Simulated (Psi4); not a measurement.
C₄H₇ (SMILES [CH2]C(=C)C), doublet (typed; the unrestricted solution is spin-contaminated), geometry from GFN2-xTB, with bond 9-8 at 1.25 times its length.

Psi4 was given this input:
```
memory 2 GB

molecule {
0 2
  C    -0.19495187    0.15685852    1.40366555
  C    -0.00119422    0.08240982    0.04378401
  H    -0.29377985    1.10630927    1.89854694
  H    -0.25392347   -0.72596582    2.01373916
  C     0.07590634    1.21165371   -0.74090455
  H     0.22795896    1.14765059   -1.80292646
  H    -0.01487156    2.19324052   -0.31204544
  C     0.11066686   -1.26726994   -0.61376699
  H     0.45640908   -2.22185418    0.28871082
  H    -0.84735425   -1.54391310   -1.05326649
  H     0.85214687   -1.24829667   -1.40893108
}

set basis 6-31g
set reference uhf
set stability_analysis follow
set scf_type pk

energy('scf')
print_variables()
```

Task: What does this run give for the nuclear repulsion energy, <S^2>, number of basis functions?

Result: 
| Item | Value |
|---|---|
| nuclear repulsion energy | 112.4447 Eh |
| <S^2> | 0.968 |
| number of basis functions | 50 |

These values belong to the state on which the SCF converged, which isn't shown to be the lowest.
